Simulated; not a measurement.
Numerical settings for the bohrium ion Bh+, [Rn] 5f14 6d4 7s2. Method: scalar-relativistic Kohn-Sham, PBE, spin-polarised, spherical densities, finite nucleus; open shells are filled with parallel spins first (spin-orbit coupling, left out, can overturn this in heavy ions); Fermi nuclear charge, rms radius 5.97 fm (estimated from 0.836 A^(1/3) + 0.57 fm); computed with a radial shooting solver on a logarithmic mesh with Libxc functionals. The defaults (mesh step 0.008 in ln r, mesh end at 40 bohr or more with all orbitals vanishing there, Anderson mixing 0.5 over 9 steps, residual threshold near 1e-9 with the energy settled to 1e-9 hartree or 1e-11 of itself, here a cap of 81 iterations) give E = -41479.577 hartree and 7s at -13.739 eV in 14 iterations. Run on one thread of a shared host, so times are rough (Arm Neoverse V2): 0.34 s of CPU time, 0.34 s wall, 14 iterations on 2398 mesh points. Changes against that run (0 stands for a change within the tolerance of the run):

| setting | iterations | converged | E (mhartree) | e(7s) (meV) | CPU (s) |
|---|---|---|---|---|---|
| mesh step in ln r 0.2 | 4 | no | diverged | - | 0.01 |
| mesh step in ln r 0.012 | 14 | yes | 0 | 0 | 0.23 |
| mesh step in ln r 0.003 | 15 | yes | 0 | 0 | 0.91 |
| mesh end (bohr) 3 | 14 | level above zero | +2.3e+03 | +2.51e+04 | 0.29 |
| mesh end (bohr) 400 | 14 | yes | 0 | 0 | 0.36 |
| residual threshold 1e-13 | 24 | yes | 0 | 0 | 0.44 |
| residual threshold 0.1 | 11 | yes | 0 | -0.185 | 0.29 |
| mixing 1 | 15 | yes | 0 | 0 | 0.35 |
| linear mixing, mixing 0.5 | 31 | yes | 0 | 0 | 0.59 |
| linear mixing, mixing 0.05 | 81 | no | -82.8 | -90.5 | 1.9 |
| mixing history 2 | 21 | yes | 0 | 0 | 0.45 |
| iteration cap 3 | 3 | no | -1.09e+03 | -817 | 0.11 |

Settled on a wrong energy, with an occupied level pushed above zero by the early mesh end: mesh end (bohr) 3 (+2.3 hartree). Apart from these: no run marked as converged misses the energy by more than 1 mhartree. A mesh that ends early acts as a hard wall.
